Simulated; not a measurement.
Reaction (substitution at a C–C bond): `C#CC(F)(F)F` + `O=CO` → `O=COC(F)(F)F` + `C#C`

Gas-phase electronic energies from the program, PBE0-D4/def2-TZVP geometries. CCSD(T)/CBS is the MP2 limit (def2-TZVPP, def2-QZVPP) plus CCSD(T) − MP2 in def2-TZVPP, frozen cores. This one scheme is used for every species. Functionals use def2-TZVPP. HSE06 is defined as in plane-wave codes. Each species was taken in one conformer, which may not be the lowest.

`C#CC(F)(F)F`:

Cartesian coordinates in Å:
```
C -0.410 1.560 0.661
C -0.129 0.490 0.208
C 0.215 -0.817 -0.346
F 0.350 -0.758 -1.673
F -0.730 -1.720 -0.075
F 1.365 -1.269 0.159
H -0.660 2.514 1.066
```

`O=CO`:

Cartesian coordinates in Å:
```
O -0.882 0.817 0.583
C -0.240 -0.152 0.306
O 0.702 -0.206 -0.638
H -0.338 -1.134 0.790
H 0.758 0.674 -1.040
```

`O=COC(F)(F)F`:

```xyz
8

O     0.241   -0.432    1.798
C    -0.615    0.136    1.213
O    -0.648    0.378   -0.133
C     0.391   -0.062   -0.919
F     0.105    0.300   -2.157
F     1.540    0.490   -0.568
F     0.515   -1.378   -0.878
H    -1.528    0.567    1.643
```

`C#C`:

Cartesian coordinates in Å:
```
C 0.474 0.202 -0.305
C -0.474 -0.202 0.305
H 1.316 0.561 -0.849
H -1.316 -0.561 0.849
```

| level | ΔE (kJ/mol) | difference from CCSD(T)/CBS |
| --- | --- | --- |
| PBE-D4 | 29.7 | 12.2 |
| r2SCAN0-D4 | 14.6 | -2.9 |
| HSE06-D4 | 22.9 | 5.4 |
| ωB97X-V | 14.7 | -2.8 |
| r2SCAN | 18.2 | 0.7 |
| HSE06 | 24.1 | 6.6 |
| CAM-B3LYP | 19.2 | 1.7 |
| CCSD(T)/def2-SVP | 7.3 | -10.2 |
| SCS-MP2/def2-TZVPP | 20.1 | 2.6 |
| SCS-MP2/def2-QZVPP | 21.1 | 3.6 |
| CCSD(T)/CBS | 17.5 | 0 |

Largest T1 diagnostic among the species: 0.016.

From r2SCAN to r2SCAN0 (25 % exact exchange), in def2-TZVPP and without D4, ΔE moves by −3.2 kJ/mol. In def2-TZVPP, CCSD(T) changes the Hartree–Fock value by +12.1 kJ/mol (the triples alone add +1.1 kJ/mol) and MP2 changes it by +18.1 kJ/mol. Leaving LDA and LC-ωPBE aside and taking each functional with its dispersion term where it has one, the values spread over 15.1 kJ/mol, from r2SCAN0-D4 to PBE-D4. LDA lies −6.5 kJ/mol from PBE without D4.

CCSD(T)/CBS has its own doubt, a few kJ/mol and more with outer-core shells, so smaller differences from it don't rank the levels.

Wall-clock times of runs on species here (4 to 8 atoms): PBE-D4/def2-TZVPP single point (4 runs), 0.4 to 1.4 s each on 2 to 4 threads; LC-wPBE/def2-TZVPP single point (2 runs), 1.2 to 1.6 s each on 2 to 4 threads; r2SCAN0-D4/def2-TZVPP single point (4 runs), 0.6 to 2.4 s each on 2 to 4 threads; MP2/def2-QZVPP single point (2 runs), 7.5 to 8 s each on 4 threads; CCSD(T)/def2-TZVPP single point (4 runs), 1.1 to 75 s each on 2 to 4 threads; CCSD(T)/def2-QZVPP single point (2 runs), 10 s to 8 min each on 2 threads. They ran on various AMD EPYC and Arm Neoverse processors (where recorded). Some hosts were shared, so the times are rough. The program was a development build.
